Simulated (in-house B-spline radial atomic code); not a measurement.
**One electron outside the [He] 2s2 2p6 core: Rf XCIV (Rf93+)**

Computed with a B-spline radial code for spherical atoms, no-pair Dirac-Coulomb Hamiltonian, finite nucleus. Rungs: frozen-core Dirac-Hartree-Fock (DHF); Brueckner orbitals from the second-order correlation potential; the same with the Coulomb interaction screened by the core and the hole-particle interaction summed; Breit and QED terms from differences of relaxed Dirac-Fock atoms, where computed. Partial waves beyond l = 6 are extrapolated. The tables show a selection of states; those near core-excited levels, with erratic corrections or far from their DHF start are never shown.

Removal energies (eV):

```json
{"state": "3s1/2", "DHF": "16709.9", "second order": "16711.1", "screened": "16711.1", "Breit + QED": "-43.4", "final": "16667.7"}
{"state": "3p1/2", "DHF": "16429.2", "second order": "16430.9", "screened": "16430.9", "Breit + QED": "-43.5", "final": "16387.4"}
{"state": "3p3/2", "DHF": "14369.8", "second order": "14370.9", "screened": "14370.9", "Breit + QED": "-20.6", "final": "14350.3"}
{"state": "3d3/2", "DHF": "14077.3", "second order": "14078.8", "screened": "14078.8", "Breit + QED": "-15", "final": "14063.8"}
{"state": "3d5/2", "DHF": "13669.1", "second order": "13670.2", "screened": "13670.2", "Breit + QED": "-7.94", "final": "13662.2"}
{"state": "4s1/2", "DHF": "8945.18", "second order": "8945.73", "screened": "8945.73", "Breit + QED": "-16.8", "final": "8928.96"}
{"state": "4p1/2", "DHF": "8831.59", "second order": "8832.32", "screened": "8832.31", "Breit + QED": "-16.6", "final": "8815.67"}
{"state": "4p3/2", "DHF": "7991.8", "second order": "7992.31", "screened": "7992.3", "Breit + QED": "-8.34", "final": "7983.96"}
{"state": "4d3/2", "DHF": "7880.81", "second order": "7881.34", "screened": "7881.34", "Breit + QED": "-5.82", "final": "7875.51"}
{"state": "4d5/2", "DHF": "7704.59", "second order": "7704.98", "screened": "7704.98", "Breit + QED": "-3.01", "final": "7701.97"}
{"state": "4f5/2", "DHF": "7651.66", "second order": "?", "screened": "?", "Breit + QED": "?", "final": "?"}
{"state": "4f7/2", "DHF": "7574.81", "second order": "7575.11", "screened": "7575.11", "Breit + QED": "-", "final": "-"}
{"state": "5s1/2", "DHF": "5544.98", "second order": "5545.23", "screened": "5545.23", "Breit + QED": "-", "final": "-"}
{"state": "5p1/2", "DHF": "5488.88", "second order": "5489.22", "screened": "5489.21", "Breit + QED": "-", "final": "-"}
{"state": "5p3/2", "DHF": "5069.34", "second order": "5069.58", "screened": "5069.58", "Breit + QED": "-", "final": "-"}
{"state": "5d3/2", "DHF": "5015.09", "second order": "5015.33", "screened": "5015.33", "Breit + QED": "-", "final": "-"}
{"state": "5d5/2", "DHF": "4924.43", "second order": "4924.6", "screened": "4924.6", "Breit + QED": "-", "final": "-"}
{"state": "5f5/2", "DHF": "4898.02", "second order": "4898.21", "screened": "4898.21", "Breit + QED": "-", "final": "-"}
{"state": "5f7/2", "DHF": "4858.34", "second order": "?", "screened": "?", "Breit + QED": "?", "final": "?"}
{"state": "5g7/2", "DHF": "4854.88", "second order": "4854.94", "screened": "4854.94", "Breit + QED": "-", "final": "-"}
{"state": "5g9/2", "DHF": "4831.76", "second order": "4831.81", "screened": "4831.81", "Breit + QED": "-", "final": "-"}
```

(1) What does correlation do to 5f7/2?

(2) What does correlation do to 4f5/2?

(3) How does the lowest state compare with the NIST ionisation energy?

Electric-dipole lines from 3s1/2 (reduced matrix elements in atomic units, length form, static core polarisation, sign of DHF taken positive):

```json
{"upper": "3p1/2", "DHF": "0.08726", "+ core polarisation": "0.08673", "+ Brueckner": "0.08672", "λ (nm)": "4.4226", "A (s⁻¹)": "8.81e+10"}
```

Magnetic hyperfine constants per unit nuclear g factor (MHz, nucleus as a uniformly magnetised ball; they apply to isotopes with nuclear spin):

```json
{"state": "3s1/2", "DHF": "4.094e+07", "+ core polarisation": "4.164e+07", "+ Brueckner": "4.166e+07"}
{"state": "3p1/2", "DHF": "1.614e+07", "+ core polarisation": "1.64e+07", "+ Brueckner": "1.641e+07"}
{"state": "3p3/2", "DHF": "754500", "+ core polarisation": "750900", "+ Brueckner": "751100"}
{"state": "4s1/2", "DHF": "1.636e+07", "+ core polarisation": "1.661e+07", "+ Brueckner": "1.662e+07"}
{"state": "4p1/2", "DHF": "6.593e+06", "+ core polarisation": "6.684e+06", "+ Brueckner": "6.687e+06"}
{"state": "4p3/2", "DHF": "319300", "+ core polarisation": "315200", "+ Brueckner": "315300"}
```

Answers

(1) It adds 0.1619 eV to the removal energy in second order and 0.1627 eV with screening, giving 4858.51 eV before Breit and QED terms, which weren't computed for this state.

(2) It adds 0.3403 eV to the removal energy in second order and 0.3414 eV with screening, giving 7652 eV before Breit and QED terms, which weren't computed for this state.

(3) 3s1/2 is bound by 16667.7 eV, without recoil; NIST lists 16700 ± 400 eV (tabulated theory), a difference of -32 eV.

Cost: the calculation behind this took 39 s of wall time on one thread (processor not recorded).
